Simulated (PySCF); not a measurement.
Metal–ligand bonds in Zn(Cl)1–Y. Isolated molecules, 0 K electronic values unless said otherwise. One relaxed conformer stands for each flexible species; it need not be the lowest. Multiplicities are imposed; where one is given, others were not computed. Strings in code marks are SMILES.

The charge on the central atom (Mulliken) from two functionals at the same geometries (r2SCAN-D4/def2-SVP), both in PySCF: PBE-D3(BJ)/def2-TZVP and B3LYP-D3(BJ)/def2-TZVP. B3LYP has the VWN-RPA correlation part, as in Gaussian. 

```json
[
 {"species": "Y = F ([Zn(Cl)(F)])", "PBE-D3(BJ)/def2-TZVP (e)": "0.68", "B3LYP-D3(BJ)/def2-TZVP (e)": "0.77"},
 {"species": "Y = Br ([Zn(Cl)(Br)])", "PBE-D3(BJ)/def2-TZVP (e)": "0.50", "B3LYP-D3(BJ)/def2-TZVP (e)": "0.55"},
 {"species": "Y = OH", "PBE-D3(BJ)/def2-TZVP (e)": "0.53", "B3LYP-D3(BJ)/def2-TZVP (e)": "0.62"},
 {"species": "Y = NH2 ([Zn(Cl)(NH2)])", "PBE-D3(BJ)/def2-TZVP (e)": "0.44", "B3LYP-D3(BJ)/def2-TZVP (e)": "0.52"},
 {"species": "Y = CH3 ([Zn(Cl)(CH3)])", "PBE-D3(BJ)/def2-TZVP (e)": "0.38", "B3LYP-D3(BJ)/def2-TZVP (e)": "0.45"},
 {"species": "Y = OCH3", "PBE-D3(BJ)/def2-TZVP (e)": "0.49", "B3LYP-D3(BJ)/def2-TZVP (e)": "0.59"},
 {"species": "Y = N(CH3)2 ([Zn(Cl)(N(CH3)2)])", "PBE-D3(BJ)/def2-TZVP (e)": "0.28", "B3LYP-D3(BJ)/def2-TZVP (e)": "0.38"}
]
```

Over these rows, drawn at random from the members with no instability flagged (it was tested for open shells, ions and some series alone), PBE minus B3LYP-D3(BJ): mean -0.08 e, from -0.10 e to -0.05 e.
